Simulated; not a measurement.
`C[O][Ge][OH]` + `[F][Ga]([Cl])[Br]` → `C[O][Ge][F]` + `[OH][Ga]([Cl])[Br]`  (redistribution)

Isolated molecules relaxed with PBE0-D4/def2-TZVP; ΔE leaves out vibrations. CCSD(T)/CBS adds triple-zeta CCSD(T) − MP2 to the extrapolated MP2 energy (def2 sets, frozen cores). Functionals use def2-TZVPP. For Br, Ga, Ge outer-core shells are correlated without core-valence functions, which leaves a few kJ/mol of doubt a bond. Scalar relativity is left out up to krypton. Each species was taken in one conformer, which may not be the lowest.

```tsv
species	PBE energy (Eh)
`C[O][Ge][OH]`	-2267.56552
`[F][Ga]([Cl])[Br]`	-5058.30881
`C[O][Ge][F]`	-2291.59389
`[OH][Ga]([Cl])[Br]`	-5034.28736
```

(1) Work out ΔE.

Largest T1 diagnostic among the species: 0.015.

## Answers

(1) ΔE = (-2291.59389) + (-5034.28736) − (-2267.56552) − (-5058.30881) = -0.00692 Eh = -18.2 kJ/mol. CCSD(T)/CBS gives -17.8 kJ/mol.

Wall-clock times of runs on species here: PBE0-D4/def2-TZVP vibrational analysis (3 runs), 38 to 89 s each. They ran on 2 to 4 threads (processor not recorded). Development build of the program.
